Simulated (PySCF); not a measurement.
Constitutional and geometric isomers with formula C2H6OSi. Isolated molecules, 0 K electronic values unless said otherwise. One relaxed conformer stands for each flexible species; it need not be the lowest. Strings in code marks are SMILES.

These are PBE-D3(BJ)/def2-TZVP // B3LYP-D3(BJ)/def2-TZVP run with PySCF 2.14.0 values and carry that method's errors. All candidates: neutral, multiplicity 1. Excitations are Tamm–Dancoff values on a coarser integration grid. The basis has no diffuse functions, so Rydberg states are missing or too high.

```yaml
T1 excitation (TDA): 2.97 eV
HOMO: -4.75 eV
HOMO–LUMO gap: 3.73 eV
```

**Question.** Name which member has these values.
A. `COC=[SiH2]` (C–O–C–Si torsion 0°)
B. `C[Si@@H]1CO1`
C. `C=C(O)[SiH3]` (Si–C–O–H torsion 0°)
D. `C/C=[SiH]/O` (C–Si–O–H torsion 0°)

**Answer.** D, `C/C=[SiH]/O` (C–Si–O–H torsion 0°). The others give `COC=[SiH2]` (C–O–C–Si torsion 0°): 2.46 eV, -4.78 eV, 3.23 eV; `C[Si@@H]1CO1`: 4.92 eV, -6.14 eV, 5.40 eV; `C=C(O)[SiH3]` (Si–C–O–H torsion 0°): 3.96 eV, -5.73 eV, 4.75 eV
